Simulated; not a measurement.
A set of 12 reactions (redistribution), with CCSD(T)/CBS values in kJ/mol:

```tsv
reaction	ΔE
`[O]=[W]([F])(=[S])[Cl]` + `C[N](C)[Ge][OH]` → `[O]=[W]([OH])(=[S])[Cl]` + `C[N](C)[Ge][F]`	-34.0
`B[Si](C)(N)O` + `FB1CC1Cl` → `B[Si](C)(N)F` + `OB1CC1Cl`	-59.5
`CC[N](CC)[Ge]([F])([O]C)[O]C` + `C[N](C)[Hf]([F])([Cl])[Cl]` → `C[O][Ge]([F])([F])[O]C` + `CC[N](CC)[Hf]([Cl])([Cl])[N](C)C`	62.9
`[SiH3]O[SiH2]BS` + `C[SiH](F)Br` → `[SiH3]O[SiH2]Br` + `C[SiH](F)BS`	10.1
`CSB(F)F` + `O=C[CH2][GeH3]` → `O=CCB(F)F` + `C[S][GeH3]`	6.1
`[O]=[W]([F])(=[S])[Cl]` + `[F][Hf]([Cl])([Cl])[Cl]` → `[O]=[W]([F])([F])=[S]` + `[Cl][Hf]([Cl])([Cl])[Cl]`	25.9
`[CH3][Al]([NH2])[SiH2]F` + `BB(N)O` → `[BH2][Al]([CH3])[NH2]` + `NB(O)[SiH2]F`	17.5
`CN[SiH](C)F` + `O[SiH2]C(F)Cl` → `C[Si@H](F)[C@@H](F)Cl` + `CN[SiH2]O`	8.4
`CSB(F)[SiH3]` + `C[O][Ge][F]` → `FB(F)[SiH3]` + `C[O][Ge][S]C`	-40.9
`C[N](C)[Mg][F]` + `[CH3][Ge][NH2]` → `[CH3][Mg][N](C)C` + `[NH2][Ge][F]`	58.6
`[F][Al]([SiH3])[SH]` + `C=CB(Cl)Cl` → `[F][Al]([SiH3])[Cl]` + `C=CB(S)Cl`	-40.8
`[SiH3][SiH2][GeH3]` + `C#C[SiH](C)OC` → `CO[SiH](C)[SiH3]` + `C#C[SiH2][GeH3]`	28.4
```

Computed with an electronic-structure code on PBE0-D4/def2-TZVP structures; ΔE is electronic, products minus reactants. CCSD(T)/CBS is the MP2 limit (def2-TZVPP, def2-QZVPP) plus CCSD(T) − MP2 in def2-TZVPP, frozen cores. This one scheme is used for every species. DFT in def2-TZVPP. B3LYP here is the variant with VWN-RPA as its local correlation; programs differ in this. def2 core potentials past Kr. For Br, Ge, Hf, Mg, W outer-core shells are correlated without core-valence functions, which leaves a few kJ/mol of doubt a bond. Scalar relativity is left out up to krypton. One conformer a species, not always the lowest.

Q: Give the mean, mean absolute and largest difference (level minus CCSD(T)/CBS, kJ/mol) for: r2SCAN-D4, PBE0-D4, B3LYP-D4, ωB97M-V, B2PLYP, PBE, r2SCAN, HF/def2-TZVPP, MP2/def2-TZVPP, CCSD/def2-TZVPP, HF/def2-QZVPP, SCS-MP2/def2-QZVPP, MP2/CBS(def2), CCSD/CBS(def2). (Estimate.)

A: Computed: 
```csv
level,mean,mean absolute,largest
r2SCAN-D4,0.4,2.2,-5.8
PBE0-D4,0.2,2.0,5.2
B3LYP-D4,-0.3,2.0,7.2
ωB97M-V,-0.2,3.0,-8.8
B2PLYP,-0.3,1.3,-5.1
PBE,0.6,3.7,-12.0
r2SCAN,0.4,2.2,-6.1
HF/def2-TZVPP,-3.1,4.5,-11.7
MP2/def2-TZVPP,0.5,2.9,-10.6
CCSD/def2-TZVPP,-0.7,1.2,-3.8
HF/def2-QZVPP,-3.0,4.1,-12.2
SCS-MP2/def2-QZVPP,0.2,1.8,7.0
MP2/CBS(def2),0.9,2.2,10.4
CCSD/CBS(def2),-0.2,1.0,3.0
```

The largest T1 diagnostic in the set is 0.023, for `[O]=[W]([F])([F])=[S]` (customary mark 0.02).

CCSD(T)/CBS is a level of theory with its own doubt, and the functionals carry their triple-zeta basis error, so these figures describe this set and don't rank the functionals.

Wall times of runs on species here (5 to 27 atoms): PBE0-D4/def2-TZVPP single point (47 runs), 1.6 to 6.5 s each on 2 to 11 threads, plus one NVIDIA H100 GPU for 6 of the runs; B97M-V/def2-TZVPP single point (37 runs), 2.8 to 14 s each on 2 to 11 threads, plus one NVIDIA H100 GPU for 5 of the runs; PBE0-D4/def2-TZVP relaxation (47 runs), 8 s to 2.7 min each on 2 to 11 threads, plus one NVIDIA H100 GPU for 8 of the runs; CCSD(T)/def2-QZVPP single point (2 runs), 14 s to 5.1 min each on one NVIDIA H100 GPU, with 2 to 3 threads. They ran on various AMD EPYC, Arm Neoverse and Intel Xeon processors (where recorded). Some hosts and some GPUs were shared, and the program was a development build.
